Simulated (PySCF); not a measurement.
C2H5FOSi2, SMILES O=C1C[SiH2][Si@@H]1F. Atoms are numbered in the order given.

```xyz
11

O     -1.7455     1.6668    -0.2377
C     -0.8926     0.8213    -0.3220
C      0.1288     0.6734    -1.4662
Si     1.6356     0.0044    -0.4604
Si    -0.1517    -0.4397     1.0117
F     -0.7692    -1.9480     0.8668
H     -0.2087    -0.1712    -2.0990
H      0.2073     1.5722    -2.0969
H      2.5618     1.0833    -0.0166
H      2.3756    -1.1015    -1.1237
H     -0.2409    -0.0585     2.4477
```

Geometry optimised at B3LYP-D3(BJ)/def2-SVP. The structure was generated by enumeration; whether it is a known compound was not checked.

These are PySCF with PBE/def2-TZVP values and carry that method's errors.

ESP charges are fitted to the potential on shells at 1.4 to 2.0 van der Waals radii. Atomic charges (e):

```
atom  meta-Löwdin  Mulliken    IAO  Löwdin  ESP fit
----  -----------  --------  -----  ------  -------
O1          -0.33     -0.20  -0.34    0.17    -0.43
C2           0.16      0.05   0.13   -0.43     0.47
C3          -0.47     -0.24  -0.58   -0.35    -0.33
Si4          0.28      0.02   0.37    0.19     0.09
Si5          0.72      0.40   0.83    0.18     0.22
F6          -0.47     -0.28  -0.51    0.00    -0.21
H7           0.16      0.14   0.18    0.17     0.13
H8           0.14      0.13   0.17    0.14     0.12
H9          -0.05      0.00  -0.08   -0.02    -0.03
H10         -0.05      0.00  -0.08   -0.02    -0.02
H11         -0.07     -0.02  -0.11   -0.03    -0.02
```

Problem. Give the Mayer and Wiberg (Löwdin basis) orders of the bonds. (Estimate from the structure and the level; the computed values follow.)

Solution. 
| bond | Mayer | Wiberg |
|---|---|---|
| O1–C2 | 2.08 | 2.75 |
| C2–C3 | 0.90 | 1.24 |
| C3–Si4 | 0.95 | 1.10 |
| C2–Si5 | 0.89 | 0.97 |
| Si4–Si5 | 0.94 | 1.03 |
| Si5–F6 | 1.11 | 1.71 |
| C3–H7 | 0.89 | 0.81 |
| C3–H8 | 0.91 | 0.86 |
| Si4–H9 | 0.93 | 0.93 |
| Si4–H10 | 0.93 | 0.93 |
| Si5–H11 | 0.90 | 0.92 |
